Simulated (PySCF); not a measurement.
# Electron correlation in Mt(73+) (meitnerium, charge +73)

[Kr], closed-shell 1S. Computed with PySCF 2.14 in an uncontracted even-tempered set (17 s from 14 bohr⁻², ratio 2.5; 14 p from 18 bohr⁻², ratio 2.5; 7 d from 32 bohr⁻², ratio 2.5; 4 f from 87 bohr⁻², ratio 2.7; 4 g from 130 bohr⁻², ratio 2.7), with the spin-free X2C one-electron Hamiltonian (Gaussian nucleus). Frozen: [Ne]; 26 electrons correlated; the 23 highest virtual orbitals of each spin left out.

MP2 pair energies summed by pair of shells (mhartree):

```
 pair   energy  share (%)
3d-3d  -420.93       30.6
4p-4p  -234.59       17.1
3d-4p  -225.05       16.4
3p-3d  -189.59       13.8
3p-3p   -55.07        4.0
3p-4p   -54.28        3.9
3d-4s   -51.00        3.7
3s-3d   -42.59        3.1
3s-3p   -25.77        1.9
4s-4p   -25.18        1.8
3p-4s   -22.47        1.6
3s-4p   -10.64        0.8
4s-4s    -9.37        0.7
3s-3s    -4.89        0.4
3s-4s    -3.92        0.3
```

Total MP2 correlation energy: -1375.3 mhartree.

At this charge the one-electron X2C treatment keeps the bare 1/r₁₂, with no two-electron picture change or Breit term. The effect here is smaller than on the frozen 1s shell; and a scalar Hamiltonian misses the large spin-orbit splitting of the p shells, which matters for ns² → np² pairs.
